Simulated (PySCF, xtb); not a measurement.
Ga2(mu-F)2(Cl)4 (Cl₄F₂Ga₂), SMILES [F][Ga]([Cl])[Cl].[F][Ga]([Cl])[Cl] (of the two monomers; the molecule is their bridged dimer), neutral, multiplicity 1.

Harmonic wavenumbers (cm⁻¹) from GFN2-xTB run with xtb at its own minimum, in rising order: 23, 26, 68, 74, 81, 93, 93, 96, 139, 147, 194, 235, 282, 295, 341, 345, 438, 443.

Task: What does TPSSh-D3(BJ)/def2-SVP (PySCF) give at its own minimum? (An estimate is asked for; the answer gives what the named calculation found.)

Result: 28, 49, 88, 92, 111, 111, 127, 157, 226, 233, 391, 394, 411, 448, 480, 481, 489, 520. Paired by order, the mean absolute difference is 79 cm⁻¹ and the zero-point energies are 4.9 and 6.9 kcal/mol.
